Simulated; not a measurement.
Species: Am12+. Configuration: [Hg] 5f1 6p2 (the NIST ground configuration). All-electron calculation, Dirac Kohn-Sham, exchange-only PBE, spin-unpolarised, spherical densities, finite nucleus; open shells fill j = l - 1/2 first; Fermi nuclear charge, rms radius 5.9048 fm. Program: a radial shooting solver on a logarithmic mesh with Libxc functionals.

Radial electron density D(r) = 4 pi r^2 rho(r):

```
   r/bohr * D(r) (the largest magnitude, 185, reaches the edge; | marks zero)
0.0005297 |  *
0.0007065 |    *
0.0009424 |       *
 0.001247 |          *
 0.001663 |              *
 0.002218 |                   *
 0.002958 |                          *
 0.003946 |                                 *
 0.005221 |                                       *
 0.006963 |                                           *
 0.009287 |                                           *
  0.01239 |                                         *
  0.01652 |                                      *
  0.02204 |                                        *
  0.02916 |                                                *
  0.03889 |                                                      *
  0.05186 |                                                  *
  0.06917 |                                            *
  0.09226 |                                                 *
   0.1221 |                                                    *
   0.1628 |                                      *
   0.2172 |                                  *
   0.2896 |                                      *
   0.3863 |                         *
   0.5111 |             *
   0.6817 |           *
   0.9093 |      *
    1.213 |  *
    1.617 |*
     2.14 *
    2.854 *
```

D(r) has 4 maxima, at r = 0.00830, 0.0402, 0.113, 0.276 bohr, and minima at 0.0172, 0.0709, 0.199 bohr, inside which lie 2.08, 10.88, 30.21 electrons.

Cost: the calculation behind this needed 0.19 s (wall time) on one thread (processor not recorded).
